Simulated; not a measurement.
Neutral chlorine, 17 electrons, occupied as [Ne] 3s2 3p5.

All-electron calculation, non-relativistic Kohn-Sham, PBE, spin-unpolarised, spherical densities, point nucleus. Program: a radial shooting solver on a logarithmic mesh with Libxc functionals.

Energy parts (eV):
part                      energy
total                 -12516.220
kinetic                12500.871
electron-nucleus      -29778.687
Hartree                 5522.589
exchange-correlation    -760.993

Orbitals (lengths in bohr, moments of r in powers of bohr; <r^-3> diverges for s and p1/2; r(max) is where P^2 peaks):
orbital  occ.  eigenvalue (eV)  <r^-3>   r(max)
1s          2        -2740.487       -  0.05991
2s          2        -250.9766       -   0.3637
2p          6        -191.5707   100.9   0.3024
3s          2         -20.5289       -    1.287
3p          5          -8.6095   7.435    1.431

The highest occupied level is 3p at -8.610 eV. For comparison, the ionisation energy in NIST's Atomic Spectra Database is 12.968 eV (measured). In exact Kohn-Sham theory the highest level is minus the ionisation energy, but local and semilocal functionals leave it too shallow, through self-interaction and a potential that decays too fast; potentials with the right tail come closer.

Beside tabulated values, note that spin-unpolarised runs miss the spin-polarisation part of the exchange energy of open shells.

Cost: the run behind this needed 7.8 s of wall time on one thread (processor not recorded).
